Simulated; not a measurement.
A set of 12 reactions (substitution), with CCSD(T)/CBS values in kJ/mol:

| reaction | ΔE |
| --- | --- |
| `CC([SiH3])=[Se]` + `[OH][Ge]([OH])([Cl])[Cl]` → `C[O][Ge]([OH])([Cl])[Cl]` + `[SiH3]C=[Se]` | 73.0 |
| `CC([SiH3])=[Se]` + `OC(O)O` → `COC(O)O` + `[SiH3]C=[Se]` | 62.9 |
| `C#C[Si](C)(F)F` + `CC(N)O` → `CNC(C)O` + `C#C[SiH](F)F` | 92.1 |
| `C=C(Br)CO` + H–F → `C=C(Br)CF` + H₂O | 1.8 |
| `C#CN(C)[SiH3]` + `CC(N)=O` → `C#CNC(C)=O` + `CN[SiH3]` | 25.9 |
| `CB[Se]C` + `C=C(N)N` → `C=C(N)NC` + `B[Se]C` | 80.5 |
| `C/N=C(\F)OC` + `C1[SiH2][AsH]1` → `C[As]1C[SiH2]1` + `C/N=C(/O)F` | -53.0 |
| `CCC[O][AlH2]` + H₂Se → `[AlH2][O]C[SeH]` + `CC` | -11.4 |
| `OC(Cl)C[SiH3]` + HCl → `OC(Cl)Cl` + `C[SiH3]` | 31.0 |
| `SC[SiH2]I` + H–F → `FC[SiH2]I` + H₂S | 69.8 |
| `SC[SiH2]I` + `[NH2][AlH2]` → `[AlH2][NH]CS` + `[SiH3]I` | 76.8 |
| `OCO[SiH2][SiH3]` + `C=N` → `C=NCO` + `O[SiH2][SiH3]` | -23.2 |

Gas-phase electronic energies from the program, PBE0-D4/def2-TZVP geometries. CCSD(T)/CBS adds triple-zeta CCSD(T) − MP2 to the extrapolated MP2 energy (def2 sets, frozen cores). This one scheme is used for every species. Double bonds are as drawn, so ΔE can hold a change between cis and trans. DFT in def2-TZVPP. B3LYP here is the variant with VWN-RPA as its local correlation; programs differ in this. Elements past krypton have def2 core potentials. For As, Br, Ge, I, Se outer-core shells are correlated without core-valence functions, which leaves a few kJ/mol of doubt a bond. Scalar relativity is left out up to krypton. Each species was taken in one conformer, which may not be the lowest. Close contacts that the SMILES don't draw, and that count in the energies: Se···Al 2.66 Å in `[AlH2][O]C[SeH]`.

Problem. Give the mean, mean absolute and largest difference (level minus CCSD(T)/CBS, kJ/mol) for: PBE-D4, ωB97X-V, ωB97M-V, B2PLYP, PBE, r2SCAN, PBE0, B3LYP, MP2/def2-TZVPP, CCSD/def2-TZVPP, HF/def2-QZVPP, MP2/def2-QZVPP, HF/CBS(def2), MP2/CBS(def2). (Estimate.)

Solution. Computed: 
| level | mean | mean absolute | largest |
| --- | --- | --- | --- |
| PBE-D4 | -3.4 | 5.0 | -15.7 |
| ωB97X-V | -2.8 | 5.4 | -17.9 |
| ωB97M-V | -1.2 | 3.4 | -13.6 |
| B2PLYP | -3.3 | 4.6 | -16.7 |
| PBE | -5.1 | 6.4 | -18.3 |
| r2SCAN | -2.9 | 6.0 | -17.0 |
| PBE0 | -2.9 | 4.9 | -13.7 |
| B3LYP | -5.8 | 8.0 | -29.2 |
| MP2/def2-TZVPP | 1.3 | 3.3 | 8.2 |
| CCSD/def2-TZVPP | -1.8 | 4.2 | -11.7 |
| HF/def2-QZVPP | -4.9 | 12.8 | -35.1 |
| MP2/def2-QZVPP | 2.3 | 4.7 | 12.5 |
| HF/CBS(def2) | -4.9 | 12.8 | -35.1 |
| MP2/CBS(def2) | 3.0 | 5.9 | 15.6 |

The largest T1 diagnostic in the set is 0.015, for `CC([SiH3])=[Se]` (customary mark 0.02).

CCSD(T)/CBS is a level of theory with its own doubt, and the functionals carry their triple-zeta basis error, so these figures describe this set and don't rank the functionals.

Wall times of runs on species here (2 to 14 atoms): PBE-D4/def2-TZVPP single point (44 runs), 0.2 to 7 s each on 2 to 4 threads, plus one NVIDIA H100 GPU for one of the runs; wB97X-V/def2-TZVPP single point (44 runs), 0.4 to 12 s each on 2 to 4 threads, plus one NVIDIA H100 GPU for one of the runs; CCSD(T)/def2-QZVPP single point (9 runs), 0.75 s to 4.8 min each on 2 threads, plus one NVIDIA H100 GPU for one of the runs; wB97M-V/def2-TZVPP single point (44 runs), 0.55 to 17 s each on 2 to 4 threads, plus one NVIDIA H100 GPU for one of the runs; PBE0-D4/def2-TZVP relaxation (44 runs), 0.6 to 72 s each on 2 to 4 threads, plus one NVIDIA H100 GPU for one of the runs; PBE0-D4/def2-TZVP vibrational analysis (38 runs), 0.8 s to 4.1 min each on 2 to 4 threads. They ran on various AMD EPYC, Arm Neoverse and Intel Xeon processors (where recorded). Some hosts and some GPUs were shared, and the program was a development build.
